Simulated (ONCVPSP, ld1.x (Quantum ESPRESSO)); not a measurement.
# Pseudopotentials across the periodic table

Generated with ld1.x 7.5 (TM, RRKJ, ultrasoft, PAW), atompaw 4.2 or ONCVPSP 4.0.1. The cutoff is in Ry: for ld1.x and atompaw files where the sum of valence levels is converged to 10 mRy in a Bessel basis, for ONCV files where the hardest occupied wave has 1 mHa per electron of residual kinetic energy. The error is the largest all-electron minus pseudo excitation energy over each file’s own test configurations (ionisations up to +4, promotions, holes and added fractions of an electron), all of which were solved. The labels leave out finer settings (local radius, basis sizes, second energies), which also bear on the numbers. Spin-polarised tests are not counted. The rows are a selection from randomly drawn settings: files with unsolved tests, undetermined cutoffs or missed reference levels are left out.

A true bound ghost makes a file unfit for plane-wave use even where its test errors are small: the radial tests pick states by their node count and pass the ghost by.

| element | potential | cutoff (Ry) | largest error (meV) | bound ghosts |
| --- | --- | --- | --- | --- |
| Cl | PAW, revPBE, non-relativistic, rc 1.48/1.32 (sp), local smoothed, core correction yes, reference 3s2 3p5 | 18 | -66 | none |
| Ca | ONCV, PBE, scalar-relativistic, rc 1.85/1.90/1.65 (spd), local d, core correction yes, reference 3s2 3p6 4s1, qcut 5/8/6.2, projectors 3/3/0 | 31 | -77 | none |
| Se | TM, PBE, scalar-relativistic, rc 1.40/1.95/1.95 (spd), local d, core correction no, reference 4s2 4p4 | 40 | -192 | none |
| Br | ONCV, PBE, scalar-relativistic, rc 1.55/1.40/0.60/1.30 (spdf), local smoothed, core correction no, reference 3d10 4s2 4p5, qcut 4.9/5.1/25.9/8.6, projectors 3/2/2/3 | 517 | -6.9 | s, p, f |
| I | ONCV, PBE, non-relativistic, rc 1.75/2.00/2.05 (spd), local smoothed, core correction yes, reference 5s2 5p5, qcut 3.3/4.6/5.1, projectors 2/2/1 | 44 | -38 | s |
| Ta | ONCV, BLYP, scalar-relativistic, rc 2.10/1.90/2.35 (spd), local smoothed, core correction yes, reference 5s2 5p6 5d3 6s0.5, qcut 5.1/8/6.8, projectors 2/1/1 | 35 | -131 | none |
| Os | ONCV, PBEsol, fully relativistic, rc 1.65/1.15/2.00 (spd), local smoothed, core correction yes, reference 5s2 5p6 5d6.5 6s1.5, qcut 7.4/5.7/9.2, projectors 2/1/1 | 287 | -268 | none |
| Bi | ONCV, PBE, scalar-relativistic, rc 1.70/1.95/1.30/0.55 (spdf), local smoothed, core correction yes, reference 4f14 5d10 6s1.75 6p3.25, qcut 3.2/3.6/7.2/36.3, projectors 1/2/1/2 | 1006 | -10 | s, p, d |
| Po | ONCV, PBE, scalar-relativistic, rc 1.60/2.45/1.60 (spd), local d, core correction yes, reference 5d10 6s2 6p4, qcut 3.1/2.8/9.9, projectors 1/3/0 | 163 | -143 | s |

Task: Fill in the row for Ta: ONCV, LDA (Perdew-Wang 92), scalar-relativistic, rc 2.85/1.30/1.85 (spd), local smoothed, core correction no, reference 5p6 5d3.5 6s1.5, qcut 1.9/7.4/5.7, projectors 2/2/2.

Result: cutoff 58 Ry, largest error +33 meV, bound ghosts: s.

Timing: 10 timed runs behind this needed 1.8 to 4.3 s of wall time each (median 3.3 s), on one thread (processor not recorded).
